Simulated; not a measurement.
Reactions of `O=CC(F)=CF`.

Isolated molecules relaxed with PBE0-D4/def2-TZVP; ΔE leaves out vibrations. CCSD(T)/CBS adds triple-zeta CCSD(T) − MP2 to the extrapolated MP2 energy (def2 sets, frozen cores). This one scheme is used for every species. Double bonds are as drawn, so ΔE can hold a change between cis and trans. DFT in def2-TZVPP. Elements past krypton have def2 core potentials. For I outer-core shells are correlated without core-valence functions, which leaves a few kJ/mol of doubt a bond. Each species was taken in one conformer, which may not be the lowest.

| reaction | CCSD(T)/CBS(def2) (eV) |
| --- | --- |
| `O=C/C(F)=C/F` + HI → `F/C=C(/F)I` + `C=O` | ? |
| `O=C/C(F)=C/F` + `NC(F)[SiH3]` → `O=CNC(F)[SiH3]` + `F/C=C/F` | -0.32 |
| `O=C/C(F)=C/F` + `BO[SiH3]` → `O=CBO[SiH3]` + `F/C=C/F` | 0.01 |
| `O=C/C(F)=C/F` + HCl → `F/C=C(\F)Cl` + `C=O` | 0.76 |

Question: Fill in the missing values. (Estimate.)

Answer: the program gave: `O=C/C(F)=C/F` + HI → `F/C=C(/F)I` + `C=O`: +0.62 eV.

Largest T1 diagnostic: 0.015, for `C=O`.

Wall times of runs on species here: PBE0-D4/def2-TZVP vibrational analysis (9 runs), 1.5 s to 2.5 min each. They ran on 2 to 4 threads of various Arm Neoverse and Intel Xeon processors (where recorded). Some shared hosts; development build.
